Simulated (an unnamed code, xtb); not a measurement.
**CH5BeFSi: 5 structures ranked**

5 gas-phase structures of CH5BeFSi, found in a search over its isomers (lower ones may exist). Each was relaxed with GFN2-xTB:

A. a singlet given by its coordinates
B. `C[SiH2][Be][F]`, a singlet
C. `[F][Be][CH2][SiH3]`, a singlet
D. `[BeH][Si@H](C)F`, a singlet
E. `[CH3][Be][SiH2]F`, a singlet

A (Å):

```yaml
atoms:
  - { symbol: C, position_ang: [2.4484, 0.9542, 0.0184] }
  - { symbol: Be, position_ang: [1.8165, 2.4683, -0.4539] }
  - { symbol: F, position_ang: [0.2942, 1.8477, 1.5327] }
  - { symbol: Si, position_ang: [0.8672, 0.4609, 0.9204] }
  - { symbol: H, position_ang: [1.3081, 3.5576, -0.8925] }
  - { symbol: H, position_ang: [3.2661, 0.9375, 0.7395] }
  - { symbol: H, position_ang: [2.7017, 0.1810, -0.7043] }
  - { symbol: H, position_ang: [-0.2106, 0.0056, 0.0534] }
  - { symbol: H, position_ang: [1.0227, -0.3978, 2.0865] }
```

Close contacts (Å): C1–Be2 1.71, C1–Si4 1.89, Be2–Si4 2.61, F3–Si4 1.62, C1–H6 1.09, C1–H7 1.09, Be2–H5 1.28, Si4–H8 1.46, Si4–H9 1.46.

Question: Which do you expect lowest at r2SCAN-D4/def2-SVP, and how would the others follow?

Answer: Calculated order at r2SCAN-D4/def2-SVP: C (0.0), B (6.3), A (27.4), E (37.3), D (42.9) kcal/mol.

Energies above the lowest of each column, in kcal/mol; the last columns are at B3LYP-D3(BJ)/def2-SVP geometries and were run for some of them only (a dash: not run or not comparable):

```
structure  GFN2-xTB  HF/STO-3G  r2SCAN-D4/def2-SVP  B3LYP-D3(BJ)/def2-SVP  CCSD(T)/def2-TZVP
        C       6.6        8.0                 0.0                    0.0                0.0
        B       7.9        0.0                 6.3                    5.6                4.3
        A       0.0       56.5                27.4                   23.4               18.3
        E      25.1       63.7                37.3                      –                  –
        D       3.2       65.9                42.9                      –                  –
```

CCSD(T)/def2-TZVP puts C lowest of those it was run on; GFN2-xTB picks A, HF/STO-3G picks B. Frequencies (B3LYP-D3(BJ)/def2-SVP) were run for A, B, C alone.

Over these structures GFN2-xTB departs from r2SCAN-D4/def2-SVP by 15.5 kcal/mol on average once a common shift is removed. The r2SCAN-D4/def2-SVP energy: about 2.3 s on a shared host (unnamed code).

Hardware used for the timed runs behind this: one thread of Arm Neoverse V1. The machines were shared, and the unnamed code was a development build.
